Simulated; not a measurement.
Results of a calculation; reference values are marked as such.
Bk, 97 electrons, occupied as [Rn] 5f9 7s2.

Code: a radial shooting solver on a logarithmic mesh with Libxc functionals. Model: scalar-relativistic Kohn-Sham, LDA (Slater exchange, Perdew-Wang correlation), spin-polarised, spherical densities, finite nucleus; open shells are filled with parallel spins first (spin-orbit coupling, left out, can overturn this in heavy ions); Fermi nuclear charge, rms radius 5.82 fm (estimated from 0.836 A^(1/3) + 0.57 fm); hard spherical wall at 20 bohr.

Energy parts (hartree):
| part | energy |
|---|---|
| total | -32032.7225 |
| kinetic | 38508.9005 |
| electron-nucleus | -81879.6058 |
| Hartree | 11842.5814 |
| exchange-correlation | -504.5986 |

Orbitals (lengths in bohr, moments of r in powers of bohr; <r^-3> diverges for s and p1/2; r(90%) holds 90 % of the orbital's charge):
orbital  occ.  eigenvalue (hartree)    <1/r>    <r^-3>       <r^4>  r(90%)
1s down     1             -4849.527    135.1         -   1.474e-07  0.0235
1s up       1             -4849.527    135.1         -   1.474e-07  0.0235
2s up       1             -925.7089    31.90         -  0.00001964  0.0828
2s down     1             -925.7076    31.90         -  0.00001964  0.0828
2p up       3             -754.6829    25.85     59640  0.00001888  0.0819
2p down     3             -754.6817    25.85     59640  0.00001888  0.0819
3s up       1             -237.6493    11.70         -   0.0006908   0.201
3s down     1             -237.6280    11.70         -   0.0006907   0.201
3p up       3             -190.7519    10.02     14770   0.0008579   0.213
3p down     3             -190.7296    10.02     14770   0.0008578   0.213
3d up       5             -153.1757    9.235      1561   0.0006670   0.200
3d down     5             -153.1576    9.236      1561   0.0006669   0.200
4s up       1             -62.33366    5.127         -     0.01359   0.420
4s down     1             -62.31784    5.127         -     0.01359   0.420
4p up       3             -47.03892    4.446      3996     0.01938   0.460
4p down     3             -47.02422    4.446      3996     0.01937   0.460
4d up       5             -32.75410    4.014     388.9     0.02395   0.487
4d down     5             -32.73792    4.015     388.9     0.02392   0.487
4f up       7             -18.02536    3.677     88.89     0.02532   0.495
4f down     7             -18.00283    3.677     88.90     0.02525   0.495
5s up       1             -14.16887    2.357         -      0.2283   0.848
5s down     1             -14.10002    2.362         -      0.2270   0.846
5p up       3              -9.30605    2.015      1007      0.3836   0.966
5p down     3              -9.22058    2.019      1013      0.3811   0.965
5d up       5              -4.50128    1.684     81.34      0.7566    1.15
5d down     5              -4.40233    1.689     81.87      0.7542    1.15
6s up       1              -2.04158    1.000         -       5.577    1.89
6s down     1              -1.95113   0.9921         -       5.773    1.90
6p up       3              -0.90781   0.7720     152.5       15.52    2.44
6p down     3              -0.84219   0.7585     145.7       16.80    2.49
5f up       7              -0.17616    1.102     8.888       9.423    2.00
7s up       1              -0.15600   0.3208         -       472.7    5.76
7s down     1              -0.14664   0.3114         -       529.1    5.93
5f down     2              -0.08329    1.074     8.540       15.57    2.15
6d up       0              -0.04733   0.3761     3.223       579.2    5.95
7p up       0              -0.03635   0.2024     7.419        3022    9.21
7p down     0              -0.03398   0.1971     6.956        3309    9.44
6d down     0              -0.03156   0.3385     2.442       955.7    6.77
6f down     0               0.05002  0.08516  0.009351       33790    16.4
6f up       0               0.05007  0.08469  0.004366       33820    16.4

The highest occupied level is 5f down at -2.266 eV. The pressure on the wall is 2.52e-07 GPa. Spin moment in Bohr magnetons: 5. Summed over all electrons, <r^2> = 91.79 bohr^2, which gives a Langevin (diamagnetic) susceptibility term of -72.7 x 10^-6 cm^3/mol. The density falls to 0.001 e/bohr^3 at r = 5.09 bohr. The electron density at the nucleus is 1.05e+07 e/bohr^3 (large components only).

The run behind this took 0.36 s on one thread (processor not recorded).
